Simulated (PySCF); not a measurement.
Two species compared at the same levels of theory.

First species: BF2H5P2.
Geometry (PBE0-D3(BJ)/def2-SVP, Å), atoms numbered from 1 in this order:
```xyz
10
BF2H5P2 angstrom
B     -1.1888    0.7271   -0.4008
P     -0.0668   -0.3456    0.6122
F      0.1558    0.1548    2.1048
F     -0.6342   -1.8060    0.8855
P      1.9989   -0.8305    0.0398
H     -0.5712    1.7790   -0.4608
H     -2.2362    0.7652    0.2193
H     -1.2254    0.1252   -1.4633
H      1.5691   -1.1318   -1.2888
H      2.2495    0.5417   -0.2694
```

Second species: trans-Ti(py)2F4, C10H10F4N2Ti (singlet state).
SMILES: `[F][Ti]([F])([F])([F])(<-[n]1ccccc1)<-[n]1ccccc1`

Levels: CAM-B3LYP/def2-SVPD for HOMO energy, LUMO energy, HOMO–LUMO gap and static isotropic polarisability; TDDFT CAM-B3LYP/def2-SVPD for lowest singlet excitation; TDA CAM-B3LYP/def2-SVPD for lowest triplet excitation (Tamm–Dancoff). Geometries: PBE0-D3(BJ)/def2-SVP. Each species is one conformer at its optimised geometry, gas phase, non-relativistic unless stated; the electronic structure was computed with PySCF and density fitting.

Dipoles, sizes and rotational constants follow the conformer. The torsions of the flexible species, by atom-mapped SMILES:
- `[BH3-:1][P+:2]([F:3])([F:4])[PH2:5]`: H–P5–P2–B1 -47°, H–P5–P2–B1 46°

```tsv
property	column X	column Y
HOMO energy	-9.80 eV	-9.38 eV
LUMO energy	-0.06 eV	-0.91 eV
HOMO–LUMO gap	9.74 eV	8.47 eV
lowest singlet excitation	6.31 eV	5.40 eV
lowest triplet excitation (Tamm–Dancoff)	5.24 eV	4.29 eV
static isotropic polarisability	71.7 au	163.6 au
```

Task: Which column belongs to which species?

Result: Column X is the first species and column Y the second. The first has 10 atoms and 58 electrons, the second 27 and 142.

Task: How does each property change from the first species to the second?

Result: HOMO energy +0.42 eV; LUMO energy -0.85 eV; HOMO–LUMO gap -1.27 eV; lowest singlet excitation -0.91 eV; lowest triplet excitation (Tamm–Dancoff) -0.95 eV; static isotropic polarisability +91.9 au.

On the first: In wavenumbers S1 is 50900 cm⁻¹ (1 eV = 8065.54 cm⁻¹). The polarisability is 10.62 Å³ as a volume (1 au = 0.148185 Å³), or 1.24 au for each of the 58 electrons.

On the second: The principal polarisabilities are 133.5, 134.0 and 223.4 au; their mean is the isotropic value. The polarisability is 24.25 Å³ as a volume (1 au = 0.148185 Å³), or 1.15 au for each of the 142 electrons.

Cost: of two timed runs behind this (TDDFT CAM-B3LYP/def2-SVPD; inputs of 10 to 27 atoms), the shorter needed 2.2 min of wall time and the longer 6.5 min, on 1 to 2 threads of Arm Neoverse V2 or Intel Xeon Platinum 8488C. The hosts were shared, so the times are rough.
